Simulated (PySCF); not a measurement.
C$_{4}$H$_{7}$ (SMILES [CH2]C(=C)C), doublet (typed; the unrestricted solution is spin-contaminated), at a GFN2-xTB geometry.

The PySCF input:
```python
from pyscf import gto, scf, cc

mol = gto.M(
    atom='''
C    -0.19495187    0.15685852    1.40366555
C    -0.00119422    0.08240982    0.04378401
H    -0.29377985    1.10630927    1.89854694
H    -0.25392347   -0.72596582    2.01373916
C     0.07590634    1.21165371   -0.74090455
H     0.22795896    1.14765059   -1.80292646
H    -0.01487156    2.19324052   -0.31204544
C     0.11066686   -1.26726994   -0.61376699
H     0.38726064   -2.03093733    0.10821526
H    -0.84735425   -1.54391310   -1.05326649
H     0.85214687   -1.24829667   -1.40893108
''',
    basis='sto-3g',
    spin=1,
    verbose=5,
)

mf = scf.UHF(mol)
mf.kernel()

mycc = cc.CCSD(mf)
mycc.kernel()
print('E(CCSD) = %.10f' % mycc.e_tot)
```

Q: What does this run give for the SCF-reference HOMO energy, number of basis functions, SCF-reference dipole moment, coupled-cluster correlation energy (without the perturbative part), nuclear repulsion energy, SCF-reference <S^2>?

A: 
* **SCF-reference HOMO energy**: -8.26 eV
* **number of basis functions**: 27
* **SCF-reference dipole moment**: 0.14 D
* **coupled-cluster correlation energy (without the perturbative part)**: -0.2535 Eh
* **nuclear repulsion energy**: 113.3550 Eh
* **SCF-reference <S^2>**: 1.057

These values belong to the state on which the SCF converged, which isn't shown to be the lowest.
